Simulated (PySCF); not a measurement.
**Exercise with solution: dipole moment from atomic charges**

Ga(H)3(SH2) (GaH5S), SMILES S.[GaH3] (of its parts, which are bonded in the computed structure), neutral, multiplicity 1. Atoms are numbered in the order given.

```xyz
7

Ga    -0.9206    -0.0039     0.0000
H     -1.0784     0.7750     1.3592
H     -1.0784     0.7750    -1.3592
H     -1.0427    -1.5751     0.0000
S      1.7396     0.1083     0.0000
H      1.9517    -0.7935     0.9737
H      1.9517    -0.7935    -0.9737
```

The structure is a stationary point at B3LYP-D3(BJ)/def2-TZVP.

Charges (e) from PySCF with PBE/def2-TZVPD:

```
atom     IAO  ESP fit
----  ------  -------
Ga1    0.122    0.455
H2    -0.128   -0.197
H3    -0.128   -0.197
H4    -0.133   -0.238
S5     0.011   -0.157
H6     0.128    0.167
H7     0.128    0.167
```

The dipole moment of the full density is 3.10 D.

Task: What dipole moment does each set of point charges give, and which comes closer to that of the density?

Result: 
μ = Σ q r, and 1 e Å = 4.8032 D.
IAO: Σ q r = (0.821, -0.191, 0.000) e Å, |μ| = 4.05 D.
ESP fit: Σ q r = (0.633, -0.214, 0.000) e Å, |μ| = 3.21 D.
ESP fit comes closer in size. Point charges leave out the atoms' own dipoles (lone pairs, polarised bonds); fits to the potential absorb them, partitions of the density don't.
